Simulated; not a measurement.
The numbers below are computed, except where a source is named.
Exchange energies: the exact (Fock) value of the Kohn-Sham orbitals and density-functional approximations, as 100 (|E| - |E exact|)/|E exact|, negative where the magnitude is too small. Species: Ge2+ [Ar] 3d10 4s2; Hg [Hg]. Code: a radial shooting solver on a logarithmic mesh with Libxc functionals. Model: non-relativistic Kohn-Sham, PBE, spin-polarised, spherical densities, point nucleus. Every spin shell is full or empty, so the densities are truly spherical. Functionals are evaluated on that one density, not self-consistently.

[
 {"functional": "exact (hartree)", "Ge2+": "-76.8481", "Hg": "-345.057"},
 {"functional": "LDA", "Ge2+": "-5.64", "Hg": "-3.77"},
 {"functional": "B88", "Ge2+": "+0.27", "Hg": "+0.09"},
 {"functional": "PBEsol", "Ge2+": "-2.44", "Hg": "-1.77"},
 {"functional": "revPBE", "Ge2+": "0.00", "Hg": "-0.23"},
 {"functional": "RPBE", "Ge2+": "+0.08", "Hg": "-0.20"},
 {"functional": "PW91", "Ge2+": "+0.22", "Hg": "+0.07"},
 {"functional": "AM05", "Ge2+": "-5.13", "Hg": "-3.58"},
 {"functional": "SOGGA", "Ge2+": "-2.46", "Hg": "-1.78"},
 {"functional": "B86b", "Ge2+": "+0.28", "Hg": "+0.03"},
 {"functional": "G96", "Ge2+": "+0.51", "Hg": "+0.49"},
 {"functional": "APBE", "Ge2+": "+0.67", "Hg": "+0.27"},
 {"functional": "TPSS", "Ge2+": "+0.14", "Hg": "-0.40"},
 {"functional": "revTPSS", "Ge2+": "-0.59", "Hg": "-0.88"},
 {"functional": "MS2", "Ge2+": "-0.22", "Hg": "-0.64"},
 {"functional": "TASK", "Ge2+": "-2.45", "Hg": "-1.81"}
]

Cost: of two timed runs behind this, the shorter took 0.18 s of wall time and the longer 0.31 s, on one thread (processor not recorded).
